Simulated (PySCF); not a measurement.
Calculated molecular-ion clusters (M+•, centroid m/z and relative intensity) of several compounds:

1. 193.0044 (100.0), 194.0050 (15.9), 195.0014 (12.6), 196.0020 (1.5), 196.9988 (0.6)
2. 145.9828 (100.0), 146.9834 (8.1), 147.9792 (8.1), 148.9800 (0.4)
3. 98.0275 (100.0), 99.0299 (5.1)
4. 109.0886 (100.0), 110.0917 (8.1)
5. 116.0632 (100.0), 117.0666 (6.6), 118.0687 (0.4)

Lines and terms under 0.3 % are left out. Candidates, as SMILES:
A. `C[C@H]1C[C@@H](CC#N)C1`
B. `O=S1(=O)C=C(N([SiH3])[SiH3])CC1`
C. `FC(F)(F)CS[SiH3]`
D. `CC(=C)/C(=C/F)OC`
E. `CC(F)(C#N)C#N`

Question: Match clusters and compounds, and give each formula.

Answer: 
1 = B, C4H11NO2SSi2, monoisotopic mass of the neutral 193.0049 u; relative to that species, one 29Si gives 10.2 % at +1, one 13C gives 4.3 % at +1, one 33S gives 0.8 % at +1, one 15N gives 0.4 % at +1, one 30Si gives 6.7 % at +2, one 34S gives 4.5 % at +2 and one 18O gives 0.4 % at +2.
2 = C, C2H5F3SSi, monoisotopic mass of the neutral 145.9833 u; relative to that species, one 29Si gives 5.1 % at +1, one 13C gives 2.2 % at +1, one 33S gives 0.8 % at +1, one 34S gives 4.5 % at +2 and one 30Si gives 3.3 % at +2.
3 = E, C4H3FN2, monoisotopic mass of the neutral 98.0280 u; relative to that species, one 13C gives 4.3 % at +1 and one 15N gives 0.7 % at +1.
4 = A, C7H11N, monoisotopic mass of the neutral 109.0891 u; relative to that species, one 13C gives 7.6 % at +1 and one 15N gives 0.4 % at +1.
5 = D, C6H9FO, monoisotopic mass of the neutral 116.0637 u; relative to that species, one 13C gives 6.5 % at +1.

Question: What is the mean mass of the whole cluster 5, and how does it compare with the molar mass?

Answer: 116.133 u over all lines, faint ones too (the ion lacks one electron, 0.0005 u); standard atomic weights give 116.135 g/mol for C6H9FO.

Question: Give the exact less the nominal mass of each, in mDa.

Answer: C7H11N +89.1, C4H11NO2SSi2 +4.9, C2H5F3SSi -16.7, C6H9FO +63.7, C4H3FN2 +28.0 (neutral, monoisotopic).

Abundances used (%; other tables differ somewhat): 16O 99.757, 17O 0.038, 18O 0.205; 32S 94.93, 33S 0.76, 34S 4.29, 36S 0.02; 12C 98.93, 13C 1.07; 14N 99.632, 15N 0.368; 28Si 92.2297, 29Si 4.6832, 30Si 3.0872; 1H 99.9885, 2H 0.0115.

A cluster can't tell isomers apart.

Cost: 5 timed runs behind this (inputs of 10 to 21 atoms) took 22 s to 1.9 min of wall time each (median 53 s), on one thread of Arm Neoverse V1 or Intel Xeon at 2.5 GHz (where recorded). Some hosts were shared, so the times are rough.
